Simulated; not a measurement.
All-electron atom: At+ in [Hg] 6p4 (the NIST ground configuration).

Method: Dirac Kohn-Sham, BLYP, spin-unpolarised, spherical densities, finite nucleus; open shells fill j = l - 1/2 first; Fermi nuclear charge, rms radius 5.5391 fm; computed with a radial shooting solver on a logarithmic mesh with Libxc functionals.

Energy parts (eV):
total: -623694.95
kinetic: 735333.24
electron-nucleus: -1585309.16
Hartree: 237613.84
exchange-correlation: -11332.88

Orbitals (lengths in bohr, moments of r in powers of bohr; r(max) is where P^2 peaks):
orbital  occ.  eigenvalue (eV)    r(max)  small-component weight
1s1/2       2        -95687.91  0.009301                1.06e-01
2s1/2       2        -17339.11   0.05456                2.46e-02
2p1/2       2        -16684.60   0.03964                2.48e-02
2p3/2       4        -14084.21   0.04771                2.15e-02
3s1/2       2        -4235.850    0.1536                8.34e-03
3p1/2       2        -3937.174    0.1428                8.30e-03
3p3/2       4        -3351.008    0.1590                7.36e-03
3d3/2       4        -2861.136    0.1231                7.25e-03
3d5/2       6        -2737.850    0.1274                7.00e-03
4s1/2       2        -1003.386    0.3440                2.92e-03
4p1/2       2        -871.9463    0.3408                2.83e-03
4p3/2       4        -725.5325    0.3733                2.46e-03
4d3/2       4        -511.5947    0.3632                2.26e-03
4d5/2       6        -484.2914    0.3728                2.17e-03
4f5/2       6        -205.4753    0.3253                1.81e-03
4f7/2       8        -198.9801    0.3297                1.78e-03
5s1/2       2        -193.8210    0.7370                8.36e-04
5p1/2       2        -146.7748    0.7672                7.48e-04
5p3/2       4        -116.8956    0.8418                6.30e-04
5d3/2       4         -49.9153    0.9501                4.42e-04
5d5/2       6         -45.9948    0.9782                4.16e-04
6s1/2       2         -27.1983     1.708                1.55e-04
6p1/2       2         -16.4753     1.953                1.08e-04
6p3/2       2         -13.1668     2.204                8.29e-05

The highest occupied level is 6p3/2 at -13.167 eV. The density falls to 0.001 e/bohr^3 at r = 4.31 bohr. Summed over all electrons, <r^2> = 63.53 bohr^2, which gives a Langevin (diamagnetic) susceptibility term of -50.3 x 10^-6 cm^3/mol. The electron density at the nucleus is 3.505e+06 e/bohr^3. For comparison, the ionisation energy in NIST's Atomic Spectra Database is 17.88 eV (semi-empirical). In exact Kohn-Sham theory the highest level is minus the ionisation energy, but local and semilocal functionals leave it too shallow, through self-interaction and a potential that decays too fast; potentials with the right tail come closer.

Beside tabulated values, note that spin-unpolarised runs miss the spin-polarisation part of the exchange energy of open shells.

The calculation behind this needed 0.17 s of wall time on one thread (processor not recorded).
